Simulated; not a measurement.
Species: adamantane-like cage (HSi)3(allylSi)O6 (charge 0, multiplicity 1).

Calculation: B3LYP-D3(BJ)/def2-SVP. No frequencies were computed at this level.

Input:
```yaml
crystal:
  periodic: [false, false, false]
  atoms:
    - { symbol: Si, position_ang: [0.496984, -0.03394, -0.096341] }
    - { symbol: Si, position_ang: [0.339108, -2.308824, -1.679988] }
    - { symbol: Si, position_ang: [-1.43662, -0.217154, -2.082817] }
    - { symbol: Si, position_ang: [-1.638078, -1.786494, 0.194395] }
    - { symbol: O, position_ang: [1.282064, -1.25125, -0.868767] }
    - { symbol: O, position_ang: [-0.393693, 0.723132, -1.247192] }
    - { symbol: O, position_ang: [-0.584187, -0.75718, 0.900808] }
    - { symbol: O, position_ang: [-2.398723, -0.926092, -0.968473] }
    - { symbol: O, position_ang: [-0.725591, -2.894466, -0.587381] }
    - { symbol: O, position_ang: [-0.536525, -1.416412, -2.732476] }
    - { symbol: H, position_ang: [1.095626, -3.335034, -2.322448] }
    - { symbol: H, position_ang: [-2.169342, 0.520135, -3.061753] }
    - { symbol: H, position_ang: [-2.5414, -2.373327, 1.131319] }
    - { symbol: C, position_ang: [1.649865, 1.127884, 0.807191] }
    - { symbol: C, position_ang: [0.878095, 2.282632, 1.340123] }
    - { symbol: C, position_ang: [0.612639, 2.480276, 2.617723] }
    - { symbol: H, position_ang: [2.412887, 1.474955, 0.115547] }
    - { symbol: H, position_ang: [2.143097, 0.595838, 1.615219] }
    - { symbol: H, position_ang: [0.510666, 2.96895, 0.590492] }
    - { symbol: H, position_ang: [0.965437, 1.802229, 3.376976] }
    - { symbol: H, position_ang: [0.03779, 3.324143, 2.958045] }
basis:
  gaussian: { orbitals: def2-svp }
hamiltonian:
  xc: b3lyp
  dispersion: d3bj
relax:
  max_steps: 150
```

Output:

```
Functional definition: B3LYP
2430 factors; integrals over basis functions are off by at most 3.2e-4 eV
mean field evaluation 1: about -47001.5319 eV, gradient 1.2e2 eV
mean field evaluation 2: about -46976.8565 eV, gradient 1.7e2 eV
mean field evaluation 4: about -47027.6916 eV, gradient 4.9e0 eV
mean field evaluation 8: about -47027.7700 eV, gradient 5.1e-2 eV
mean field evaluation 16: about -47027.7700 eV, gradient 2.5e-5 eV
mean field -47027.76997145 eV, -1728.2386698833 hartree, gradient 2.5e-5 eV, S^2 0.000000; 0 other end points of the search recorded, 0 dependent functions left out
reference -47027.77032888 eV, -1728.2386830187 hartree; 65, 65 occupied and 173, 173 virtual orbitals, 2430 factors
relax step   1: F+E_penalty+E_count = -47029.31518758 eV  Δ(F+E_penalty+E_count) = +0.000e0 eV  max|allowed force component| = 1.873e0 eV/Å  Δτ_max = 0.0000 Å  (28 SCF iters, accepted)
these checks for a lower state are left out or cut short: starts, cluster_reference, orbital_swaps, neighbouring_geometries, increment
2430 factors; integrals over basis functions are off by at most 3.2e-4 eV
mean field -47028.17144849 eV, -1728.2534238925 hartree, gradient 1.3e-5 eV, S^2 0.000000; 0 other end points of the search recorded, 0 dependent functions left out
reference -47028.17180925 eV, -1728.2534371503 hartree; 65, 65 occupied and 173, 173 virtual orbitals, 2430 factors
relax step   2: F+E_penalty+E_count = -47029.69698022 eV  Δ(F+E_penalty+E_count) = -3.818e-1 eV  max|allowed force component| = 8.737e-1 eV/Å  Δτ_max = 0.0635 Å  (30 SCF iters, accepted)
these checks for a lower state are left out or cut short: starts, cluster_reference, orbital_swaps, neighbouring_geometries, increment
2430 factors; integrals over basis functions are off by at most 3.3e-4 eV
mean field -47028.29401879 eV, -1728.2579282680 hartree, gradient 1.4e-5 eV, S^2 0.000000; 0 other end points of the search recorded, 0 dependent functions left out
reference -47028.29438165 eV, -1728.2579416029 hartree; 65, 65 occupied and 173, 173 virtual orbitals, 2430 factors
relax step   3: F+E_penalty+E_count = -47029.80259944 eV  Δ(F+E_penalty+E_count) = -1.056e-1 eV  max|allowed force component| = 1.931e-1 eV/Å  Δτ_max = 0.0812 Å  (30 SCF iters, accepted)
these checks for a lower state are left out or cut short: starts, cluster_reference, orbital_swaps, neighbouring_geometries, increment
2430 factors; integrals over basis functions are off by at most 3.3e-4 eV
mean field evaluation 32: about -47028.1942 eV, gradient 3.8e0 eV
mean field -47028.28367781 eV, -1728.2575482438 hartree, gradient 1.4e-5 eV, S^2 0.000000; 0 other end points of the search recorded, 0 dependent functions left out
reference -47028.28404096 eV, -1728.2575615895 hartree; 65, 65 occupied and 173, 173 virtual orbitals, 2430 factors
relax step   4: F+E_penalty+E_count = -47029.78982521 eV  Δ(F+E_penalty+E_count) = +1.277e-2 eV  max|allowed force component| = 4.778e-1 eV/Å  Δτ_max = 0.1132 Å  (29 SCF iters, rejected (line search))
these checks for a lower state are left out or cut short: starts, cluster_reference, orbital_swaps, neighbouring_geometries, increment
2430 factors; integrals over basis functions are off by at most 3.3e-4 eV
mean field -47028.29750461 eV, -1728.2580563696 hartree, gradient 1.3e-5 eV, S^2 0.000000; 0 other end points of the search recorded, 0 dependent functions left out
reference -47028.29786752 eV, -1728.2580697061 hartree; 65, 65 occupied and 173, 173 virtual orbitals, 2430 factors
relax step   5: F+E_penalty+E_count = -47029.80385002 eV  Δ(F+E_penalty+E_count) = -1.251e-3 eV  max|allowed force component| = 3.457e-1 eV/Å  Δτ_max = 0.0550 Å  (29 SCF iters, accepted)
these checks for a lower state are left out or cut short: starts, cluster_reference, orbital_swaps, neighbouring_geometries, increment
2430 factors; integrals over basis functions are off by at most 3.3e-4 eV
mean field -47028.30413967 eV, -1728.2583002035 hartree, gradient 1.2e-5 eV, S^2 0.000000; 0 other end points of the search recorded, 0 dependent functions left out
reference -47028.30450188 eV, -1728.2583135145 hartree; 65, 65 occupied and 173, 173 virtual orbitals, 2430 factors
relax step   6: F+E_penalty+E_count = -47029.81016977 eV  Δ(F+E_penalty+E_count) = -6.320e-3 eV  max|allowed force component| = 8.192e-2 eV/Å  Δτ_max = 0.1000 Å  (29 SCF iters, accepted)
these checks for a lower state are left out or cut short: starts, cluster_reference, orbital_swaps, neighbouring_geometries, increment
2430 factors; integrals over basis functions are off by at most 3.3e-4 eV
mean field -47028.30169183 eV, -1728.2582102470 hartree, gradient 1.1e-5 eV, S^2 0.000000; 0 other end points of the search recorded, 0 dependent functions left out
reference -47028.30205389 eV, -1728.2582235523 hartree; 65, 65 occupied and 173, 173 virtual orbitals, 2430 factors
relax step   7: F+E_penalty+E_count = -47029.80783710 eV  Δ(F+E_penalty+E_count) = +2.333e-3 eV  max|allowed force component| = 2.837e-1 eV/Å  Δτ_max = 0.0579 Å  (30 SCF iters, rejected (line search))
these checks for a lower state are left out or cut short: starts, cluster_reference, orbital_swaps, neighbouring_geometries, increment
2430 factors; integrals over basis functions are off by at most 3.3e-4 eV
mean field evaluation 64: about -47028.3050 eV, gradient 1.3e-4 eV
mean field -47028.30495724 eV, -1728.2583302487 hartree, gradient 1.1e-5 eV, S^2 0.000000; 0 other end points of the search recorded, 0 dependent functions left out
reference -47028.30531935 eV, -1728.2583435559 hartree; 65, 65 occupied and 173, 173 virtual orbitals, 2430 factors
relax step   8: F+E_penalty+E_count = -47029.81142630 eV  Δ(F+E_penalty+E_count) = -1.257e-3 eV  max|allowed force component| = 2.536e-2 eV/Å  Δτ_max = 0.0277 Å  (31 SCF iters, accepted)
these checks for a lower state are left out or cut short: starts, cluster_reference, orbital_swaps, neighbouring_geometries, increment
2430 factors; integrals over basis functions are off by at most 3.3e-4 eV
mean field -47028.30481577 eV, -1728.2583250498 hartree, gradient 1.5e-5 eV, S^2 0.000000; 0 other end points of the search recorded, 0 dependent functions left out
reference -47028.30517784 eV, -1728.2583383554 hartree; 65, 65 occupied and 173, 173 virtual orbitals, 2430 factors
relax step   9: F+E_penalty+E_count = -47029.81150529 eV  Δ(F+E_penalty+E_count) = -7.898e-5 eV  max|allowed force component| = 1.025e-2 eV/Å  Δτ_max = 0.0096 Å  (24 SCF iters, accepted)
these checks for a lower state are left out or cut short: starts, cluster_reference, orbital_swaps, neighbouring_geometries, increment
2430 factors; integrals over basis functions are off by at most 3.3e-4 eV
mean field -47028.30453532 eV, -1728.2583147431 hartree, gradient 1.1e-5 eV, S^2 0.000000; 0 other end points of the search recorded, 0 dependent functions left out
reference -47028.30489732 eV, -1728.2583280466 hartree; 65, 65 occupied and 173, 173 virtual orbitals, 2430 factors
relax step  10: F+E_penalty+E_count = -47029.81155440 eV  Δ(F+E_penalty+E_count) = -4.912e-5 eV  max|allowed force component| = 1.434e-2 eV/Å  Δτ_max = 0.0146 Å  (24 SCF iters, accepted)
these checks for a lower state are left out or cut short: starts, cluster_reference, orbital_swaps, neighbouring_geometries, increment
2430 factors; integrals over basis functions are off by at most 3.3e-4 eV
mean field -47028.30431084 eV, -1728.2583064939 hartree, gradient 8.5e-6 eV, S^2 0.000000; 0 other end points of the search recorded, 0 dependent functions left out
reference -47028.30467281 eV, -1728.2583197959 hartree; 65, 65 occupied and 173, 173 virtual orbitals, 2430 factors
relax step  11: F+E_penalty+E_count = -47029.81158939 eV  Δ(F+E_penalty+E_count) = -3.498e-5 eV  max|allowed force component| = 1.848e-2 eV/Å  Δτ_max = 0.0145 Å  (24 SCF iters, accepted)
these checks for a lower state are left out or cut short: starts, cluster_reference, orbital_swaps, neighbouring_geometries, increment
2430 factors; integrals over basis functions are off by at most 3.3e-4 eV
mean field -47028.30393667 eV, -1728.2582927435 hartree, gradient 1.1e-5 eV, S^2 0.000000; 0 other end points of the search recorded, 0 dependent functions left out
reference -47028.30429859 eV, -1728.2583060437 hartree; 65, 65 occupied and 173, 173 virtual orbitals, 2430 factors
relax step  12: F+E_penalty+E_count = -47029.81163773 eV  Δ(F+E_penalty+E_count) = -4.834e-5 eV  max|allowed force component| = 1.409e-2 eV/Å  Δτ_max = 0.0285 Å  (30 SCF iters, accepted)
these checks for a lower state are left out or cut short: starts, cluster_reference, orbital_swaps, neighbouring_geometries, increment
2430 factors; integrals over basis functions are off by at most 3.3e-4 eV
mean field evaluation 96: about -47028.3037 eV, gradient 9.6e-6 eV
mean field -47028.30371959 eV, -1728.2582847658 hartree, gradient 9.6e-6 eV, S^2 0.000000; 0 other end points of the search recorded, 0 dependent functions left out
reference -47028.30408148 eV, -1728.2582980651 hartree; 65, 65 occupied and 173, 173 virtual orbitals, 2430 factors
relax step  13: F+E_penalty+E_count = -47029.81162583 eV  Δ(F+E_penalty+E_count) = +1.190e-5 eV  max|allowed force component| = 2.027e-2 eV/Å  Δτ_max = 0.0131 Å  (24 SCF iters, rejected (line search))
these checks for a lower state are left out or cut short: starts, cluster_reference, orbital_swaps, neighbouring_geometries, increment
2430 factors; integrals over basis functions are off by at most 3.3e-4 eV
mean field -47028.30390741 eV, -1728.2582916682 hartree, gradient 2.2e-5 eV, S^2 0.000000; 0 other end points of the search recorded, 0 dependent functions left out
reference -47028.30426932 eV, -1728.2583049679 hartree; 65, 65 occupied and 173, 173 virtual orbitals, 2430 factors
relax step  14: F+E_penalty+E_count = -47029.81165252 eV  Δ(F+E_penalty+E_count) = -1.479e-5 eV  max|allowed force component| = 4.924e-3 eV/Å  Δτ_max = 0.0064 Å  (23 SCF iters, accepted)
2430 factors; integrals over basis functions are off by at most 3.3e-4 eV
mean field -47028.30390741 eV, -1728.2582916682 hartree, gradient 2.2e-5 eV, S^2 0.000000; 1 other end points of the search recorded, 0 dependent functions left out
reference -47028.30426932 eV, -1728.2583049679 hartree; 65, 65 occupied and 173, 173 virtual orbitals, 2430 factors
Total energy: -47029.81201442 eV, -1728.3137135784 hartree
Atom 0 at     0.530830    -0.024660    -0.057130 Å, force    -0.000348     0.000755     0.000140 eV/Å
Atom 1 at     0.363628    -2.342331    -1.737595 Å, force     0.000097     0.000287     0.000217 eV/Å
Atom 2 at    -1.480063    -0.187362    -2.095152 Å, force     0.000238    -0.000340    -0.000070 eV/Å
Atom 3 at    -1.659601    -1.853218     0.220770 Å, force    -0.000205     0.000005    -0.000534 eV/Å
Atom 4 at     1.316133    -1.260495    -0.885326 Å, force    -0.000190    -0.000568    -0.000308 eV/Å
Atom 5 at    -0.404570     0.750891    -1.220782 Å, force     0.000090    -0.000134     0.000320 eV/Å
Atom 6 at    -0.571242    -0.806619     0.941556 Å, force    -0.000155    -0.000179     0.000201 eV/Å
Atom 7 at    -2.443648    -0.949064    -0.953994 Å, force     0.000617    -0.000147     0.000199 eV/Å
Atom 8 at    -0.723627    -2.961488    -0.621463 Å, force    -0.000068     0.000177    -0.000024 eV/Å
Atom 9 at    -0.554674    -1.405683    -2.782347 Å, force    -0.000184     0.000319     0.000477 eV/Å
Atom 10 at     1.137851    -3.378943    -2.423534 Å, force    -0.000053     0.000059    -0.000011 eV/Å
Atom 11 at    -2.248240     0.576751    -3.080312 Å, force     0.000079     0.000036     0.000094 eV/Å
Atom 12 at    -2.578245    -2.481837     1.172141 Å, force     0.000012    -0.000031    -0.000059 eV/Å
Atom 13 at     1.664925     1.124342     0.840864 Å, force     0.001286     0.001237     0.000518 eV/Å
Atom 14 at     0.928647     2.334025     1.346299 Å, force    -0.002454    -0.000787     0.003411 eV/Å
Atom 15 at     0.597953     2.553725     2.621579 Å, force    -0.002243    -0.002116    -0.004924 eV/Å
Atom 16 at     2.467640     1.404305     0.136500 Å, force     0.000061    -0.000321    -0.000377 eV/Å
Atom 17 at     2.129724     0.558600     1.665208 Å, force     0.000277    -0.000375    -0.000013 eV/Å
Atom 18 at     0.617253     3.054343     0.580851 Å, force     0.000383     0.000889    -0.000071 eV/Å
Atom 19 at     0.874400     1.851989     3.415219 Å, force     0.001111     0.000199     0.000574 eV/Å
Atom 20 at     0.035024     3.442729     2.916850 Å, force     0.001650     0.001035     0.000238 eV/Å
Dipole moment:     0.124121     0.105415     0.072333 e Å
```

Cost: about 9 core-minutes (a rough figure).
